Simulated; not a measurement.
An input meant for Ga(OMe2)F3 (C2H6F3GaO) (charge 0, singlet; atoms displaced at random, 0.08 Å in each coordinate).

```yaml
crystal:
  periodic: [false, false, false]
  atoms:
    - {symbol: Ga, position_ang: [0.247328, -0.279422, -1.758749]}
    - {symbol: O, position_ang: [0.225658, -0.319860, 0.148059]}
    - {symbol: C, position_ang: [-1.127300, -0.454369, 0.982824]}
    - {symbol: C, position_ang: [0.977227, 0.754402, 0.812330]}
    - {symbol: H, position_ang: [-1.536871, -1.266178, 0.363874]}
    - {symbol: H, position_ang: [-1.670961, 0.476159, 0.711575]}
    - {symbol: H, position_ang: [-0.927978, -0.815804, 1.844852]}
    - {symbol: H, position_ang: [0.390415, 1.740685, 0.761303]}
    - {symbol: H, position_ang: [1.242172, 0.509213, 1.868775]}
    - {symbol: H, position_ang: [1.907189, 0.925182, 0.303870]}
    - {symbol: F, position_ang: [1.927759, -0.239281, -2.007486]}
    - {symbol: F, position_ang: [-0.848591, 1.069930, -2.209686]}
    - {symbol: F, position_ang: [-0.715371, -1.995041, -2.049351]}
basis:
  gaussian: {orbitals: STO-3G, fitting: {mean_field: def2-universal-jkfit}}
hamiltonian: {xc: {name: B2GP-PLYP}}
outputs: {forces: true}
output: {forces: true}
```

```sh
$ dft run in.yaml --threads 4 --pin off --events-out ev --progress --plain --max-ram 4787MiB
```

It prints (some lines left out):

```
Error: YAML parse error: error: line 20 column 1: unknown field `outputs`, expected one of crystal, accuracy, basis, kpoints, hamiltonian, magnetization, projection, total_charge, correlation, batch, efield, external_charges, scf, relax, neb, saddle, md, ramp, phonons, dielectric, real_time, elastic, magnetic_configurations, gw, evaluate, workflow, output, checkpoint, execution
18 |   gaussian: {orbitals: STO-3G, fitting: {mean_field: def2-univers…
19 | hamiltonian: {xc: {name: B2GP-PLYP}}
20 | outputs: {forces: true}
21 | output: {forces: true}
```

Problem. What is wrong with this run?

Solution. The input holds a key that doesn't belong there. The input was rejected before any iteration.

Run time: the calculation behind this (13 atoms in its input) lasted 0.05 s of wall time on 4 threads of Arm Neoverse V2. The host was shared with other jobs. The program was a development build.
